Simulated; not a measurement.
Two structures of CH3ClOZn, singlet, reached by relaxing down either side of one saddle point (PBE0-D4/def2-TZVP). Energies are electronic, without zero-point energy. Computed with an electronic-structure code (basis: def2-TZVPP and def2-QZVPP); correlated methods freeze the cores. The 3s and 3p shells of Cu and Zn are frozen; filled d shells are correlated. Extrapolation: Hartree–Fock as exp(−7.88 √X), correlation as X^−2.97. First:

| atom | x (Å) | y (Å) | z (Å) |
| --- | --- | --- | --- |
| Zn1 | -0.2922 | 0.9541 | 1.4015 |
| O2 | -0.6304 | -0.3676 | 0.2845 |
| C3 | 0.0928 | -0.6836 | -0.8746 |
| H4 | 0.0867 | 0.1286 | -1.6132 |
| Cl5 | -0.0227 | 2.4667 | 2.8092 |
| H6 | -0.3735 | -1.5571 | -1.3425 |
| H7 | 1.1392 | -0.9411 | -0.6649 |

Second:

Zn1  (-0.040, 1.708, 0.176)
O2  (0.550, -0.302, -0.738)
C3  (0.154, -1.354, -0.298)
H4  (0.668, 2.775, -0.667)
Cl5  (-1.276, 0.862, 1.724)
H6  (-0.518, -1.389, 0.574)
H7  (0.463, -2.300, -0.770)
(Å)

Q: Which bonds change from the first to the second?

A: CH₃ClOZn ([CH3][O][Zn][Cl]) → ZnHCl ([Cl][ZnH]) + CH₂O ([CH2][O]) (still joined by a long Zn–O bond); bonds formed: Zn1–H4; bonds broken: C3–H4; bonds weakened to dative contacts: Zn1–O2.

Q: Give the saddle point's structure and its height above each. (To be estimated.)

A: The calculation gives: 1.785 eV above the first and 0.941 eV above the second (CCSD(T) at an estimated basis limit (MP2 extrapolated from triple and quadruple zeta, plus CCSD(T) − MP2 in triple zeta)).
| atom | x (Å) | y (Å) | z (Å) |
| --- | --- | --- | --- |
| Zn1 | -0.0782 | 0.9910 | 0.6722 |
| O2 | -0.1960 | -1.0519 | 0.7015 |
| C3 | 0.0554 | -0.9036 | -0.5328 |
| H4 | 0.2237 | 0.7493 | -0.9267 |
| Cl5 | -0.3254 | 2.3075 | 2.2931 |
| H6 | -0.7445 | -0.9966 | -1.2820 |
| H7 | 1.0648 | -1.0959 | -0.9253 |

No T1 diagnostic of these runs exceeds 0.017.

Such eliminations are a main way in which metal alkyl precursors decompose in metal-organic vapour deposition.

Labels in which every atom is bracketed show which atoms are joined, not bond orders.

For scale, one of the runs: CCSD(T)/def2-TZVPP, 210 basis functions, launched by `dft run in.yaml --threads 4 --pin off --events-out ev --progress --plain --max-ram 9574MiB`. The run took 61 s on 4 CPU threads of an Arm Neoverse V2 (shared host), with 2.8 GiB of host memory at its peak.
